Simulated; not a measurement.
Trial structure: ScOF, start shape: linear.

```xyz
3

Sc     0.0000     0.0000     0.0510
O      0.0000     0.0000     2.2753
F      0.0000     0.0000    -2.3262
```
Charge 0, spin multiplicity 1.

Level of theory: PBE-D3(BJ)/def2-TZVP, restricted.

After 6 energy evaluations the energy has fallen by 77.6 kcal/mol and the intended bonds are there, in a shape that is linear. The end point (C∞v): saddle of order 2, 190i, 190i cm⁻¹. The lowest imaginary mode moves mainly O2, F3, Sc1. The symmetry of the start probably held the run here.
Followed downhill from there, the structure relaxes by a further 12.3 kcal/mol and now the bonds are those of the previous point, in a shape that is bent, 118° (now against before: F–Sc 1.90 against 1.99 Å; sorted bond angles differing by up to 62°). The end point (Cs): minimum.

Final geometry:
Distances (Å): Sc1–O2 1.691, Sc1–F3 1.897; angles (°): O2–Sc1–F3 118.1.

Bonds are judged by distance (1.2 times the sum of covalent radii, 1.32 for bridging hydrogen, 1.5 where pieces are held stiffly; atoms across a flat four-ring of two O, N, S or halogen bridges, and doubly bridged s-block atoms, are not joined).
